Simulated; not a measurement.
Cost and result up the ladder for `C[Si](C)(C)C#Cc1ccc(-c2ccc(-c3ccc(-c4ccc(C#C[Si](C)(C)C)o4)o3)o2)o1` (58 atoms). Total charge 0; singlet. Geometry: PBE-D4/def2-SVP.

The program on 2 threads of AMD EPYC 7R13 on a shared host and a share (18 GiB) of an NVIDIA H100 80GB HBM3. Times are rough, and most runs start from the orbitals of an earlier one. PBE0-D4/def2-TZVP serves as the yardstick here, not as an exact answer. Differences are given only for rows in sets of like size (and for xTB, whose basis is part of the method), since another set adds its own error. Binding counts from free atoms at the same level (C triplet, Si triplet, O triplet, H doublet; other spins of the atoms weren't run), without zero-point energy or a counterpoise term.

Single mean-field runs in def2-SVP, def2-TZVP are fitted with def2-universal-jkfit.

```json
{"level": "PBE-D4/def2-SVP", "functions": "586", "binding energy per atom (eV)": "5.11", "difference from PBE0-D4/def2-TZVP (eV)": "–"}
{"level": "r2SCAN-D4/def2-TZVP (with forces)", "functions": "1160", "binding energy per atom (eV)": "4.89", "difference from PBE0-D4/def2-TZVP (eV)": "-0.03"}
{"level": "PBE0-D4/def2-SVP", "functions": "586", "binding energy per atom (eV)": "4.99", "difference from PBE0-D4/def2-TZVP (eV)": "–"}
{"level": "PBE-D4/def2-TZVP", "functions": "1160", "binding energy per atom (eV)": "5.04", "difference from PBE0-D4/def2-TZVP (eV)": "0.12"}
{"level": "PBE0-D4/def2-TZVP", "functions": "1160", "binding energy per atom (eV)": "4.92", "difference from PBE0-D4/def2-TZVP (eV)": "0.00"}
```

(1) Estimate how long each takes.

Results:

(1) PBE-D4/def2-SVP 11 s; PBE0-D4/def2-TZVP 12 s; PBE0-D4/def2-SVP 13 s; PBE-D4/def2-TZVP 14 s; r2SCAN-D4/def2-TZVP (with forces) 17 s. On shared hardware such times vary by a factor of up to 3.
